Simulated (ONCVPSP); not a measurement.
## Pseudopotential generation for curium (Cm): ONCV, BLYP, scalar-relativistic.

```
Element                 : Cm (Z = 96)
Generator               : ONCVPSP 4.0.1
Type                    : optimised norm-conserving Vanderbilt (ONCV)
Functional              : BLYP
Relativity              : scalar-relativistic
Frozen core             : [Xe] 4f14 5d10
Valence charge          : 18
Reference configuration : 5f7 6s2 6p6 6d1 7s1.5 (charge +0.5)
Partial waves           : 6s+7s: rc 2.05 bohr, ncon 4, nbas 7, qcut 6.9 1/bohr, 2 projectors; 6p: rc 2.75 bohr, ncon 3, nbas 6, qcut 4 1/bohr, 2 projectors, debl 1.1 Ha; 6d: rc 3.65 bohr, ncon 4, nbas 8, qcut 3.8 1/bohr, 2 projectors, debl 2.2 Ha; 5f: rc 1.70 bohr, ncon 4, nbas 8, qcut 11.4 1/bohr, 1 projector
Local potential         : polynomial inside 1.50 bohr (lpopt 5, dvloc0 6 Ha)
Core correction         : Teter function, fcfact 2.75, rcfact 1.15
```

All-electron outer shells of the reference configuration (BLYP, scalar-relativistic, ld1.x):

| shell | level (eV) | outermost node (bohr) | outermost maximum (bohr) |
| --- | --- | --- | --- |
| 5d | -123.83 | 0.40 | 0.73 |
| 6s | -58.93 | 0.72 | 1.23 |
| 6p | -28.81 | 0.82 | 1.49 |
| 5f | -9.62 | 0.40 | 0.91 |
| 7s | -7.06 | 1.60 | 3.15 |
| 6d | -4.68 | 0.98 | 2.22 |

**Question.** Estimate the cutoffs (Ha) at which the residual kinetic energy of the hardest occupied pseudo-wave falls to 1 and 0.1 mHa per electron.

**Answer.** 46 Ha and 52 Ha.

**Question.** Does the potential have ghost states?

**Answer.** No bound ghost flagged; GHOST(+) flagged for d at 29.1 eV, s at 212.5 eV.

**Question.** Which valence shell sets the plane-wave cutoff?

**Answer.** 5f: 46 Ha for 1 mHa per electron, against 15 Ha for 6s.

**Question.** Tests: 5f7 6s2 6p6 6d1 7s2; 5f7 6s2 6p6 6d1 7s1; 5f7 6s2 6p6 6d1 7s0; 5f7 6s2 6p6 6d1 7s0 7p2. Which has the largest error in its energy relative to the reference configuration, and how large is it?

**Answer.** 5f7 6s2 6p6 6d1 7s0, with -11 meV (all-electron minus pseudo) on +17.15 eV.

The ONCVPSP run behind this took 7.6 s of wall time on one thread (processor not recorded).
